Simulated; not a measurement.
Md LXXXII, configuration [Ar] 3d2. Method: Dirac Kohn-Sham, relativistic LDA (MacDonald-Vosko exchange, VWN5 correlation), spin-unpolarised, spherical densities, finite nucleus; open shells fill j = l - 1/2 first; Fermi nuclear charge, rms radius 5.89 fm (estimated from 0.836 A^(1/3) + 0.57 fm); computed with a radial shooting solver on a logarithmic mesh with Libxc functionals.

Normalised radial functions P(r) = r R(r) (large component), r in bohr:

```
   r/bohr * 2p3/2, o 3p1/2, + 3d5/2 (the largest magnitude, 4.28, reaches the edge; | marks zero, & curves that meet)
0.0005514                             &o
0.0006843                             &o
0.0008493                             &o
 0.001054                             &o
 0.001308                             &o
 0.001624                             & o
 0.002015                             +*o
 0.002481                             +*o
 0.003079                             +* o
 0.003821                             + * o
 0.004743                             +  * o
 0.005886                             +   * o
 0.007306                             +     *o
 0.009067                             +       &
  0.01116                             +        o*
  0.01385                             |+         o *
   0.0172                             |+          o    *
  0.02134                             | +         o        *
  0.02649                             |   +       o           *
  0.03287                             |     +  o                *
   0.0408                             |    o  +                  *
  0.05023                            o|           +            *
  0.06234                    o        |              +     *
  0.07737             o               |               * +
  0.09603         o                   |         *        +
   0.1192         o                   |    *            +
   0.1479             o               | *            +
   0.1836                   o         |*        +
    0.226                        o    *    +
   0.2805                           o * +
   0.3482                             &+
   0.4321                             &
```

2p3/2: eigenvalue -28164 eV, 0 radial nodes, <r> = 0.0500 bohr, 90 % of the charge inside 0.0812 bohr. 3p1/2: eigenvalue -13282.1 eV, 1 radial node at r = 0.0482 bohr, <r> = 0.113 bohr, 90 % of the charge inside 0.172 bohr. 3d5/2 (empty): eigenvalue -10914.3 eV, 0 radial nodes, <r> = 0.116 bohr, 90 % of the charge inside 0.177 bohr.

Time and hardware: the calculation behind this took 0.05 s (wall time) on one thread (processor not recorded).
